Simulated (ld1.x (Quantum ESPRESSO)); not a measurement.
## copper: excitation energies, all-electron against PAW

```
Element                 : copper
Generator               : ld1.x (Quantum ESPRESSO) 7.5
Type                    : PAW
Functional              : PBE
Relativity              : scalar-relativistic
Frozen core             : [Ne]
Valence charge          : 19
Reference configuration : 3s2 3p6 3d10 4s0 4p1
Partial waves           : 3s (bound): rcut 1.05, rcutus 1.35 bohr; 4s (bound, empty): rcut 1.05, rcutus 1.35 bohr; 3p (bound): rcut 1.20, rcutus 1.30 bohr; 4p (bound): rcut 1.20, rcutus 1.30 bohr; 3d (bound): rcut 0.60, rcutus 0.80 bohr; 3d channel at -0.15 Ry: rcut 0.60, rcutus 0.80 bohr
Local potential         : all-electron potential smoothed inside 0.60 bohr (lloc = -1)
Core correction         : a·sin(br)/r model core inside 0.65 bohr
Augmentation charge     : BESSEL, radius 0.45 bohr
```

Energies are relative to the spin-unpolarised reference configuration 3s2 3p6 3d10 4s0 4p1; without spin polarisation the order of configurations can differ from experiment. The frozen-core shift is the all-electron ΔE with the core orbitals held at their reference shape minus the fully relaxed ΔE.

Its overlap operator is not positive definite in a basis up to 400 Ry (lowest eigenvalue s -0.19, p -0.94), so the file is unfit for use: the generalised eigenproblem breaks down once the basis is large enough, and its test numbers describe a broken file.

```json
{"valence configuration": "3s2 3p6 3d10 4s1 4p0", "charge": "0", "ΔE all-electron (eV)": "-4.137", "error AE − PS (meV)": "-4.1", "frozen-core shift (meV)": "-1.0"}
{"valence configuration": "3s2 3p6 3d10 4s0 4p0", "charge": "+1", "ΔE all-electron (eV)": "4.011", "error AE − PS (meV)": "-1.6", "frozen-core shift (meV)": "+0.6"}
{"valence configuration": "3s2 3p6 3d9 4s0 4p0", "charge": "+2", "ΔE all-electron (eV)": "25.344", "error AE − PS (meV)": "+0.9", "frozen-core shift (meV)": "-1.3"}
{"valence configuration": "3s2 3p6 3d9 4s1 4p0", "charge": "+1", "ΔE all-electron (eV)": "7.441", "error AE − PS (meV)": "-15", "frozen-core shift (meV)": "-3.1"}
{"valence configuration": "3s2 3p6 3d9 4s1 4p1", "charge": "0", "ΔE all-electron (eV)": "2.674", "error AE − PS (meV)": "-12", "frozen-core shift (meV)": "-3.5"}
{"valence configuration": "3s2 3p5 3d10 4s1 4p0", "charge": "+1", "ΔE all-electron (eV)": "75.398", "error AE − PS (meV)": "+105", "frozen-core shift (meV)": "+24"}
{"valence configuration": "3s2 3p6 3d9 4s2 4p0", "charge": "0", "ΔE all-electron (eV)": "-2.167", "error AE − PS (meV)": "+2.9", "frozen-core shift (meV)": "-4.2"}
```

A variational frozen-core shift is positive and of second order in the change. This column holds negative values, so the frozen-core run of ld1.x carries numerical noise or an error of first order here, and the column gives no more than the rough size of the effect.

The ghost test of this file was not conclusive.

Run time: the calculation behind this took 3.2 s on one thread (processor not recorded).
